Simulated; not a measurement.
Rg, configuration [Rn] 5f14 6d10 7s1 (a chosen configuration; the ground configuration is not known).

All-electron calculation, scalar-relativistic Kohn-Sham, r2SCAN, spin-unpolarised, spherical densities, finite nucleus; meta-GGA in the generalised Kohn-Sham scheme; Fermi nuclear charge, rms radius 6.05 fm (estimated from 0.836 A^(1/3) + 0.57 fm). Program: a radial shooting solver on a logarithmic mesh with Libxc functionals.

Energy parts (hartree):
part                        energy
total                  -45787.0643
kinetic                 60120.1094
electron-nucleus      -121611.9455
Hartree                 16375.1941
exchange-correlation     -670.4223

Orbitals (lengths in bohr, moments of r in powers of bohr; <r^-3> diverges for s and p1/2):
orbital  occ.  eigenvalue (hartree)      <r^4>  <r^-3>   <1/r>
1s          2             -6896.643  6.598e-08       -   182.8
2s          2             -1399.065  8.077e-06       -   43.18
2p          6             -1058.002  9.651e-06  111200   30.99
3s          2             -374.4828  0.0002871       -   15.42
3p          6             -283.1759  0.0004213   29210   12.13
3d         10             -226.4816  0.0003402    2590   10.92
4s          2             -106.5057   0.005364       -   6.737
4p          6             -76.90007   0.008624    8457   5.512
4d         10             -55.22965    0.01053   707.1   4.929
4f         14             -34.98378   0.009680   165.4   4.565
5s          2             -27.18307    0.07945       -   3.167
5p          6             -17.44035     0.1434    2363   2.604
5d         10              -9.57851     0.2482   174.8   2.225
6s          2              -4.68562      1.459       -   1.432
5f         14              -2.35202     0.6586   29.30   1.780
6p          6              -2.11003      3.882   451.7   1.092
7s          1              -0.31128      88.07       -  0.5000
6d         10              -0.24064      31.39   16.96  0.7073

The highest occupied level is 6d at -6.548 eV. Summed over all electrons, <r^2> = 77.60 bohr^2, which gives a Langevin (diamagnetic) susceptibility term of -61.5 x 10^-6 cm^3/mol. The density falls to 0.001 e/bohr^3 at r = 4.32 bohr.

Time and hardware: the run behind this took 0.13 s of wall time on one thread (processor not recorded).
